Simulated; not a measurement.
Mean bond length (Å) of eight silicon and germanium compounds: PBE-D3(BJ) beside PBE0-D3(BJ), computed with an electronic-structure code for isolated molecules in the bases named; differences from unrounded values. The eight are the first of their class met in an unordered collection, after screening for sound electronic states; none was chosen by its value. Each level has its own optimised geometry.

| molecule | basis | PBE0-D3(BJ) |
|---|---|---|
| Si(Cl)3(OH) (Cl₃HOSi), SMILES O[Si](Cl)(Cl)Cl | def2-SVP | 1.743 |
| CH7FO2Si2, SMILES O[SiH2][C@@H](O)[SiH2]F | def2-SVP | 1.460 |
| C2H3ClF2Si, SMILES [SiH](F)(F)/C=C\Cl | def2-SVP | 1.476 |
| C₃H₉FOSi, SMILES CCOC[SiH2]F | def2-SVP | 1.325 |
| C2H7BO2Si, SMILES OB(O)/C=C/[SiH3] | def2-SVP | 1.344 |
| CH₇GeNOSi, SMILES [Ge@@H]1([SiH2]N[CH2]1)[OH] | def2-SVP | 1.508 |
| GeH6O3Si, SMILES O[Si](O)(O)[GeH3] | def2-SVP | 1.485 |
| [(E)-2-germylethenyl]germane (C₂H₈Ge₂), SMILES [GeH3]/[CH]=[CH]/[GeH3] | def2-SVP | 1.515 |

Q: Estimate the PBE-D3(BJ) values and say how PBE-D3(BJ) differs from PBE0-D3(BJ) over the set. (An estimate is asked for; the answer gives what the named calculation found.)

A: 
```json
[
 {"molecule": "Si(Cl)3(OH) (Cl₃HOSi), SMILES O[Si](Cl)(Cl)Cl", "PBE-D3(BJ)": "1.759", "difference": "0.016"},
 {"molecule": "CH7FO2Si2, SMILES O[SiH2][C@@H](O)[SiH2]F", "PBE-D3(BJ)": "1.473", "difference": "0.013"},
 {"molecule": "C2H3ClF2Si, SMILES [SiH](F)(F)/C=C\\Cl", "PBE-D3(BJ)": "1.488", "difference": "0.012"},
 {"molecule": "C₃H₉FOSi, SMILES CCOC[SiH2]F", "PBE-D3(BJ)": "1.336", "difference": "0.011"},
 {"molecule": "C2H7BO2Si, SMILES OB(O)/C=C/[SiH3]", "PBE-D3(BJ)": "1.354", "difference": "0.010"},
 {"molecule": "CH₇GeNOSi, SMILES [Ge@@H]1([SiH2]N[CH2]1)[OH]", "PBE-D3(BJ)": "1.522", "difference": "0.013"},
 {"molecule": "GeH6O3Si, SMILES O[Si](O)(O)[GeH3]", "PBE-D3(BJ)": "1.498", "difference": "0.014"},
 {"molecule": "[(E)-2-germylethenyl]germane (C₂H₈Ge₂), SMILES [GeH3]/[CH]=[CH]/[GeH3]", "PBE-D3(BJ)": "1.526", "difference": "0.011"}
]
```
PBE-D3(BJ) lies below PBE0-D3(BJ) in 0 and above it in 8 of the eight; the mean signed difference is 0.013 and the largest 0.016 Å.
